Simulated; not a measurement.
Molecular dynamics of C₂H₈O₂Si

The input (input.yaml):

```yaml
crystal:
  periodic: [false, false, false]
  atoms:
    - { symbol: O, position_ang: [0.41162, 0.892546, 1.908685] }
    - { symbol: C, position_ang: [0.939971, 0.17965, 0.717868] }
    - { symbol: O, position_ang: [0.637389, -1.265405, 0.776287] }
    - { symbol: C, position_ang: [0.273203, 0.702153, -0.640547] }
    - { symbol: Si, position_ang: [-1.165739, -0.420794, -1.141546] }
    - { symbol: H, position_ang: [-0.620322, 0.615532, 1.806459] }
    - { symbol: H, position_ang: [2.045874, 0.433664, 0.740015] }
    - { symbol: H, position_ang: [1.04241, -1.459596, 1.679633] }
    - { symbol: H, position_ang: [-0.128953, 1.736278, -0.459566] }
    - { symbol: H, position_ang: [1.016691, 0.761334, -1.458317] }
    - { symbol: H, position_ang: [-1.899844, 0.143721, -2.270252] }
    - { symbol: H, position_ang: [-2.070429, -0.477368, -0.011298] }
    - { symbol: H, position_ang: [-0.778237, -1.745928, -1.548442] }
magnetization:
  spin_polarized: true
basis:
  gaussian: { orbitals: STO-3G }
hamiltonian:
  xc: pbe
md:
  timestep: 1.0
  n_steps: 279
  ensemble: nvt_nose_hoover
  temperature: 1500.0
  initial_velocities: maxwell_boltzmann
  seed: 682079
```

Run as:

```bash
$ dft run input.yaml --threads 1 --pin off --max-ram 2048MiB --backend cpu --events-out ev --progress --plain --runs-dir out
```

It goes on from the last frame of an earlier run, with new velocities.

Output, in part (step lines, the closing report, with atoms numbered from 0):

```
md step     0: t =     0.00 fs  T =  1500.0 K  F+E_penalty+E_count = -13989.64399911 eV  E_kin = 2.132790 eV  conserved = -13987.51120913 eV  (24 SCF iters)
md step     1: t =     1.00 fs  T =  1393.2 K  F+E_penalty+E_count = -13989.48479573 eV  E_kin = 1.980952 eV  conserved = -13987.50384769 eV  (25 SCF iters)
md step     2: t =     2.00 fs  T =  1156.7 K  F+E_penalty+E_count = -13989.12756886 eV  E_kin = 1.644732 eV  conserved = -13987.48287201 eV  (25 SCF iters)
md step     3: t =     3.00 fs  T =   976.4 K  F+E_penalty+E_count = -13988.86843015 eV  E_kin = 1.388265 eV  conserved = -13987.48029432 eV  (25 SCF iters)
md step     4: t =     4.00 fs  T =   889.0 K  F+E_penalty+E_count = -13988.75429931 eV  E_kin = 1.264045 eV  conserved = -13987.49055645 eV  (25 SCF iters)
md step     5: t =     5.00 fs  T =   809.3 K  F+E_penalty+E_count = -13988.63994449 eV  E_kin = 1.150724 eV  conserved = -13987.48977796 eV  (25 SCF iters)
md step     6: t =     6.00 fs  T =   720.7 K  F+E_penalty+E_count = -13988.50926083 eV  E_kin = 1.024675 eV  conserved = -13987.48547411 eV  (25 SCF iters)
md step     7: t =     7.00 fs  T =   657.9 K  F+E_penalty+E_count = -13988.41766579 eV  E_kin = 0.935381 eV  conserved = -13987.48357157 eV  (26 SCF iters)
[... lines left out ...]
md step   276: t =   276.00 fs  T =  1370.2 K  F+E_penalty+E_count = -13987.69849219 eV  E_kin = 1.948202 eV  conserved = -13987.48400791 eV  (26 SCF iters)
md step   277: t =   277.00 fs  T =  1358.4 K  F+E_penalty+E_count = -13987.66183752 eV  E_kin = 1.931502 eV  conserved = -13987.47007347 eV  (26 SCF iters)
md step   278: t =   278.00 fs  T =  1302.3 K  F+E_penalty+E_count = -13987.57148099 eV  E_kin = 1.851698 eV  conserved = -13987.46541981 eV  (26 SCF iters)
md step   279: t =   279.00 fs  T =  1266.5 K  F+E_penalty+E_count = -13987.51170439 eV  E_kin = 1.800820 eV  conserved = -13987.46225557 eV  (26 SCF iters)
Total energy: -13987.51172913 eV, -514.0315749695 hartree
Atom 0 at    -0.258346    -0.318006     2.082804 Å, force     0.115855    -0.455295    -0.168495 eV/Å
Atom 1 at     0.549891    -0.215645     0.796334 Å, force    -1.784550     5.023760    -1.629424 eV/Å
Atom 2 at     1.986128    -0.245746     0.972733 Å, force     1.353981    -1.297256     3.592336 eV/Å
Atom 3 at    -0.007474    -0.791983    -0.637435 Å, force    -1.911815    -1.657570     1.781895 eV/Å
Atom 4 at    -1.227621     0.517758    -1.367046 Å, force     1.339140    -0.821452    -1.295247 eV/Å
Atom 5 at    -0.940340    -1.148648     2.155857 Å, force     1.465619     0.505362    -1.263059 eV/Å
Atom 6 at     0.454524     1.050845     0.596398 Å, force    -0.644928    -2.781507     0.654353 eV/Å
Atom 7 at     2.037469     0.015576     2.078641 Å, force    -0.213447    -0.701647    -3.145909 eV/Å
Atom 8 at     0.667271    -0.981407    -1.493215 Å, force     1.019231     0.151091     0.707165 eV/Å
Atom 9 at    -0.492018    -1.842112    -0.436062 Å, force     0.553062     1.907277    -0.334286 eV/Å
Atom 10 at    -2.042786    -0.328241    -2.289207 Å, force    -0.401149     0.806577     0.860674 eV/Å
Atom 11 at    -0.341741     1.205996    -2.387445 Å, force    -0.867797     0.002460     1.177969 eV/Å
Atom 12 at    -1.792004     1.429309    -0.317509 Å, force    -0.023202    -0.681802    -0.937973 eV/Å
Dipole moment:    -0.311043    -0.123216     0.056753 e Å
```

The steps, from the saved trajectory:

```tsv
time (fs)	T (K)	potential energy less start (eV)	conserved less start (meV/atom)
0.0	1500	0.000	0.00
9.0	684	1.190	2.10
18.0	433	1.560	2.40
27.0	823	1.011	1.32
36.0	851	1.006	1.55
45.0	750	1.188	1.60
54.0	829	1.133	1.71
63.0	1070	0.861	1.57
72.0	834	1.285	2.39
81.0	977	1.149	1.29
90.0	975	1.282	3.78
99.0	1149	1.108	1.34
108.0	1016	1.396	2.03
117.0	766	1.857	3.68
126.0	1151	1.384	2.77
135.0	1167	1.431	2.20
144.0	1624	0.832	0.79
153.0	1328	1.351	3.11
162.0	1201	1.562	1.33
171.0	1236	1.579	2.68
180.0	1262	1.607	3.86
189.0	1444	1.381	2.47
198.0	1401	1.496	3.13
207.0	1097	1.969	3.14
216.0	1492	1.418	0.53
225.0	1531	1.450	2.95
234.0	1222	1.942	3.09
243.0	1294	1.887	3.18
252.0	1487	1.684	4.54
261.0	1498	1.690	2.42
270.0	1024	2.438	4.55
279.0	1267	2.132	3.77
```

All steps were run. The conserved energy wandered by up to 5.0 meV per atom (net 3.8 meV per atom), which is poor conservation. The mean temperature of the second half is 11 % below the set value. A run of 0.28 ps of so small a system gives no equilibrium averages. Limits of this set-up: minimal basis.

The same pairs are bonded in the first frame and the last. Pairs count as bonded within 1.25 times the sum of covalent radii (0.12 Å more for H–H).

Last frame:

```xyz
13
Properties=species:S:1:pos:R:3
O -0.258 -0.318 2.083
C 0.550 -0.216 0.796
O 1.986 -0.246 0.973
C -0.007 -0.792 -0.637
Si -1.228 0.518 -1.367
H -0.940 -1.149 2.156
H 0.455 1.051 0.596
H 2.038 0.016 2.079
H 0.667 -0.981 -1.493
H -0.492 -1.842 -0.436
H -2.043 -0.328 -2.289
H -0.342 1.206 -2.387
H -1.792 1.429 -0.318
```

The run took 14 min on 1 thread of Intel(R) Xeon(R) Platinum 8375C CPU @ 2.90GHz (Ice Lake), on a shared host, peak memory 0.21 GiB.
